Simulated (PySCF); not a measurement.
# Substituent effects on chemical shifts

Parent skeleton `[CH3:1][SiH:2]([CH3:3])[CH:4]=[CH:5][CH:6]=[O:7]`; one hydrogen on atom 6 is replaced by X. Hydrogens on one atom are averaged.

PySCF 2.14 calculation with coordinates at the GFN2-xTB level and NMR shieldings at PBE0/pcSseg-1/GIAO; a single conformation, non-relativistic, no solvent, rapidly exchanging positions averaged.

Scale: TMS for ¹³C (σref 186.93), ²⁹Si (σref 349.16), ¹H (σref 31.72); H2O for ¹⁷O (σref 336.08) (reference shieldings calculated alike).

Parent (X = H): C1/C3 0.0, Si2 -32.8, C4 178.0, C5 143.2, C6 195.5, O7 652.2, H(C1)/H(C3) 0.15, H(Si2) 4.89, H(C4) 7.76 ppm. Effects are Δδ = δ(X) − δ(H), positive for deshielding.

Known members:
```json
{"X": "OCHO", "C1/C3": "-2.7", "Si2": "+15.3", "C4": "-9.6", "C5": "-2.7", "C6": "-30.7", "O7": "-190.7", "H(C1)/H(C3)": "+0.14", "H(Si2)": "-0.27", "H(C4)": "+0.45"}
{"X": "OCH3", "C1/C3": "-1.5", "Si2": "+0.3", "C4": "-8.8", "C5": "-2.8", "C6": "-18.8", "O7": "-236.7", "H(C1)/H(C3)": "+0.00", "H(Si2)": "+0.13", "H(C4)": "-0.39"}
{"X": "C2H5", "C1/C3": "-2.3", "Si2": "+6.0", "C4": "-23.4", "C5": "+6.2", "C6": "+5.4", "O7": "-35.1", "H(C1)/H(C3)": "+0.09", "H(Si2)": "-0.18", "H(C4)": "+0.08"}
```

Four more derivatives gave (Δδ, ppm):
```json
{"compound": "1", "C1/C3": "-2.7", "Si2": "+15.8", "C4": "-9.9", "C5": "-4.1", "C6": "-9.2", "O7": "-9.7", "H(C1)/H(C3)": "+0.13", "H(Si2)": "-0.19", "H(C4)": "+0.53"}
{"compound": "2", "C1/C3": "-0.6", "Si2": "-1.6", "C4": "-9.2", "C5": "-2.2", "C6": "-17.9", "O7": "-201.1", "H(C1)/H(C3)": "+0.04", "H(Si2)": "+0.13", "H(C4)": "-0.38"}
{"compound": "3", "C1/C3": "-4.3", "Si2": "+5.9", "C4": "-22.2", "C5": "+3.2", "C6": "+1.8", "O7": "-12.3", "H(C1)/H(C3)": "+0.10", "H(Si2)": "-0.12", "H(C4)": "+0.03"}
{"compound": "4", "C1/C3": "-2.6", "Si2": "+14.3", "C4": "-15.0", "C5": "-0.8", "C6": "-24.0", "O7": "-227.6", "H(C1)/H(C3)": "+0.11", "H(Si2)": "-0.26", "H(C4)": "+0.25"}
```

Q: Their substituents are CH3, CHO, N=CH2, OSiH3. Which is which?

A: 1: X = CHO (C[SiH](C)/C=C/C(=O)C=O); 2: X = N=CH2 (C=NC(=O)/C=C\[SiH](C)C); 3: X = CH3 (CC(=O)/C=C/[SiH](C)C); 4: X = OSiH3 (C[SiH](C)/C=C/C(=O)O[SiH3]).

Unscaled 17O shifts of doubly bonded oxygen tend to come out too high, by tens of ppm or more. Experimental scales use liquid or dissolved standards, which lie at an offset from isolated H2O (liquid H2O: subtract about 36 ppm).

Time and hardware: 8 timed runs behind this (PBE0/pcSseg-1 NMR shielding; inputs of 17 to 23 atoms) needed 46 s to 2.6 min of wall time each (median 1.8 min), on one thread of various Arm Neoverse and Intel Xeon processors. The hosts were shared, so the times are rough.
